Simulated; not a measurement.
Calculated with an electronic-structure code (gas phase, PBE0-D4/def2-TZVP geometries, no zero-point term in ΔE). CCSD(T)/CBS is the MP2 limit (def2-TZVPP, def2-QZVPP) plus CCSD(T) − MP2 in def2-TZVPP, frozen cores. DFT in def2-TZVPP. B3LYP here is the variant with VWN-RPA as its local correlation; programs differ in this. For Se outer-core shells are correlated without core-valence functions, which leaves a few kJ/mol of doubt a bond. Scalar relativity is left out up to krypton. Each species was taken in one conformer, which may not be the lowest.

`CC[Se][SiH2]C` + `CC(F)S` → `C[SiH2]C(F)S` + `CC[Se]C`  (formal exchange of groups at the Si–Se bond)

| level | ΔE (kJ/mol) | difference from CCSD(T)/CBS |
| --- | --- | --- |
| PBE-D4 | 91.2 | -4.8 |
| r2SCAN-D4 | 95.7 | -0.3 |
| PBE0-D4 | 97.0 | 1.0 |
| B3LYP-D4 | 91.0 | -5.0 |
| ωB97X-V | 93.2 | -2.8 |
| ωB97M-V | 92.6 | -3.4 |
| B2PLYP | 92.2 | -3.8 |
| PBE | 90.7 | -5.3 |
| r2SCAN | 95.6 | -0.4 |
| PBE0 | 96.5 | 0.5 |
| B3LYP | 90.2 | -5.8 |
| HF/def2-TZVPP | 101.6 | 5.6 |
| MP2/def2-TZVPP | 95.8 | -0.2 |
| SCS-MP2/def2-TZVPP | 93.2 | -2.8 |
| CCSD/def2-TZVPP | 93.7 | -2.3 |
| CCSD(T)/def2-TZVPP | 92.8 | -3.2 |
| HF/def2-QZVPP | 101.2 | 5.2 |
| MP2/def2-QZVPP | 97.5 | 1.5 |
| SCS-MP2/def2-QZVPP | 94.7 | -1.3 |
| HF/CBS(def2) | 101.1 | 5.1 |
| MP2/CBS(def2) | 99.1 | 3.1 |
| CCSD/CBS(def2) | 97.0 | 1.0 |
| CCSD(T)/CBS | 96.0 | 0 |

Largest T1 diagnostic among the species: 0.012.

In def2-TZVPP, CCSD(T) changes the Hartree–Fock value by −8.9 kJ/mol (the triples alone add −1.0 kJ/mol) and MP2 changes it by −5.9 kJ/mol. From PBE to PBE0 (25 % exact exchange), in def2-TZVPP and without D4, ΔE moves by +5.8 kJ/mol.

CCSD(T)/CBS has its own doubt, a few kJ/mol and more with outer-core shells, so smaller differences from it don't rank the levels.

Wall-clock times of runs on species here (9 to 15 atoms): PBE-D4/def2-TZVPP single point (4 runs), 1.7 to 7 s each on 2 to 4 threads, plus one NVIDIA H100 GPU for one of the runs; PBE0-D4/def2-TZVP vibrational analysis (3 runs), 2.8 to 4.3 min each on 2 to 4 threads. They ran on various AMD EPYC, Arm Neoverse and Intel Xeon processors (where recorded). Some hosts and some GPUs were shared, so the times are rough. The program was a development build.
